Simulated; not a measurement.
Species: No. Configuration: [Rn] 5f14 7s2. Calculated with a radial shooting solver on a logarithmic mesh with Libxc functionals: non-relativistic Kohn-Sham, exchange-only B88, spin-polarised, spherical densities, point nucleus; relativity is left out, which matters for an element this heavy.

Normalised radial functions P(r) = r R(r), r in bohr:

```
   r/bohr * 6s, o 6p, + 5f (the largest magnitude, 1.08, reaches the edge; | marks zero, & curves that meet)
0.0009489                             &*
 0.001317                             &*
 0.001829                             &*
 0.002538                             & *
 0.003524                             & *
 0.004892                             &  *
 0.006791                             +o *
 0.009427                             +o *
  0.01309                             + &
  0.01831                             &  o
  0.02542                           * +   o
  0.03529                         *   +   o
  0.04899                         *   |+o
    0.068                           o *  +
   0.0944                        o    |    * +
    0.131                         o   |     *    +
   0.1819                          *  |  o           +
   0.2525                    *        |       o   +
   0.3506                            *+o
   0.4866            +      o         |           *
   0.6756  +                   o      |      *
   0.9378   +           *             |         o
    1.302    *       +                |                     o
    1.807          *         +        |                   o
    2.509                     *   +   |          o
    3.483                           *+|   o
    4.835                             &o
    6.711                             &
    9.316                             &
    12.93                             &
```

6s: eigenvalue -39.339 eV, 5 radial nodes at r = 0.0187, 0.0689, 0.168, 0.356, 0.755 bohr, <r> = 1.49 bohr, 90 % of the charge inside 2.13 bohr. 6p: eigenvalue -22.530 eV, 4 radial nodes at r = 0.0586, 0.160, 0.357, 0.787 bohr, <r> = 1.70 bohr, 90 % of the charge inside 2.48 bohr. 5f: eigenvalue -14.591 eV, 1 radial node at r = 0.350 bohr, <r> = 0.973 bohr, 90 % of the charge inside 1.54 bohr.

Time and hardware: the calculation behind this needed 0.31 s (wall time) on one thread (processor not recorded).
